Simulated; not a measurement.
Values are calculated unless marked as measured or tabulated.
Problem. All-electron atom: Np50+ in [Kr] 4d7. Level of theory: Dirac Kohn-Sham, PBE, spin-unpolarised, spherical densities, finite nucleus; open shells fill j = l - 1/2 first; Fermi nuclear charge, rms radius 5.7436 fm (a radial shooting solver on a logarithmic mesh with Libxc functionals). Some entries of the table are withheld. Estimate them.

| orbital | occ. | eigenvalue (hartree) | <r> (bohr) | <r^2> (bohr^2) |
|---|---|---|---|---|
| 1s1/2 | 2 | (1) | 0.01344 | 0.0002542 |
| 2s1/2 | 2 | -909.7699 | 0.05561 | 0.003735 |
| 2p1/2 | 2 | -881.7248 | (2) | (3) |
| 2p3/2 | 4 | -733.2680 | (4) | (5) |
| 3s1/2 | 2 | -296.7406 | 0.1437 | 0.02376 |
| 3p1/2 | 2 | (6) | 0.1347 | 0.02127 |
| 3p3/2 | 4 | (7) | 0.1526 | 0.02703 |
| 3d3/2 | 4 | -229.0866 | (8) | 0.02019 |
| 3d5/2 | 6 | -221.9865 | (9) | 0.02171 |
| 4s1/2 | 2 | -133.0438 | 0.2932 | 0.09698 |
| 4p1/2 | 2 | -127.3411 | 0.2886 | (10) |
| 4p3/2 | 4 | -116.1735 | 0.3159 | (11) |
| 4d3/2 | 4 | -107.3311 | 0.3036 | 0.1057 |
| 4d5/2 | 3 | -105.0815 | 0.3110 | 0.1107 |

Solution. 
(1) 1s1/2 eigenvalue (hartree): -4454.874
(2) 2p1/2 <r> (bohr): 0.04493
(3) 2p1/2 <r^2> (bohr^2): 0.002564
(4) 2p3/2 <r> (bohr): 0.05529
(5) 2p3/2 <r^2> (bohr^2): 0.003726
(6) 3p1/2 eigenvalue (hartree): -284.0589
(7) 3p3/2 eigenvalue (hartree): -249.0283
(8) 3d3/2 <r> (bohr): 0.1314
(9) 3d5/2 <r> (bohr): 0.1366
(10) 4p1/2 <r^2> (bohr^2): 0.09469
(11) 4p3/2 <r^2> (bohr^2): 0.1132

Run time: the calculation behind this took 0.1 s (wall time) on one thread (processor not recorded).
